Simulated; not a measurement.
Results of a calculation; reference values are marked as such.
Charge is removed step by step from the 6p level of Es, starting from [Rn] 5f11 7s2. Level of theory: scalar-relativistic Kohn-Sham, LDA (Slater exchange, Perdew-Wang correlation), spin-unpolarised, spherical densities, finite nucleus; Fermi nuclear charge, rms radius 5.85 fm (estimated from 0.836 A^(1/3) + 0.57 fm) (a radial shooting solver on a logarithmic mesh with Libxc functionals).

[
 {"removed (e)": "0", "E - E(0) (eV)": "0.000", "eigenvalue (eV)": "-24.774", "E minus straight line (eV)": "0.000"},
 {"removed (e)": "0.1", "E - E(0) (eV)": "2.520", "eigenvalue (eV)": "-25.749", "E minus straight line (eV)": "-0.463"},
 {"removed (e)": "0.2", "E - E(0) (eV)": "5.139", "eigenvalue (eV)": "-26.743", "E minus straight line (eV)": "-0.827"},
 {"removed (e)": "0.3", "E - E(0) (eV)": "7.858", "eigenvalue (eV)": "-27.755", "E minus straight line (eV)": "-1.091"},
 {"removed (e)": "0.4", "E - E(0) (eV)": "10.679", "eigenvalue (eV)": "-28.784", "E minus straight line (eV)": "-1.253"},
 {"removed (e)": "0.5", "E - E(0) (eV)": "13.604", "eigenvalue (eV)": "-29.828", "E minus straight line (eV)": "-1.312"},
 {"removed (e)": "0.6", "E - E(0) (eV)": "16.634", "eigenvalue (eV)": "-30.887", "E minus straight line (eV)": "-1.265"},
 {"removed (e)": "0.7", "E - E(0) (eV)": "19.770", "eigenvalue (eV)": "-31.959", "E minus straight line (eV)": "-1.112"},
 {"removed (e)": "0.8", "E - E(0) (eV)": "23.014", "eigenvalue (eV)": "-33.045", "E minus straight line (eV)": "-0.851"},
 {"removed (e)": "0.9", "E - E(0) (eV)": "26.368", "eigenvalue (eV)": "-34.142", "E minus straight line (eV)": "-0.480"},
 {"removed (e)": "1", "E - E(0) (eV)": "29.831", "eigenvalue (eV)": "-35.252", "E minus straight line (eV)": "0.000"}
]

Removing the whole electron costs 29.831 eV by Delta-SCF, against 24.774 eV from minus the eigenvalue at the starting occupation. Slater's transition state (half an electron removed) gives 29.828 eV. Integrating minus the eigenvalue over the occupation (Janak's theorem) gives 29.889 eV. In this scalar-relativistic scheme the density is built from large components alone, so the theorem holds only approximately. The mean slope of the eigenvalue, de/dn, is 10.5 eV per electron.

Run times: 11 timed runs behind this took 0.21 to 0.3 s of wall time each (median 0.23 s), on one thread (processor not recorded).
